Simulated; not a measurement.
Species: H₂Al, SMILES `[AlH2-]` (charge -1, multiplicity 3).

Problem. Give a relaxed geometry from the program with B3LYP-D3(BJ)/def2-TZVPD.

Solution. One answer among several that fit: the end point of this relaxation (other conformers can exist; outside a Z-matrix the atoms follow the SMILES, hydrogens last).
Bonded distances (Å): Al1–H2 1.626, Al1–H3 1.626. Bond angles (°): H2–Al1–H3 117.7.
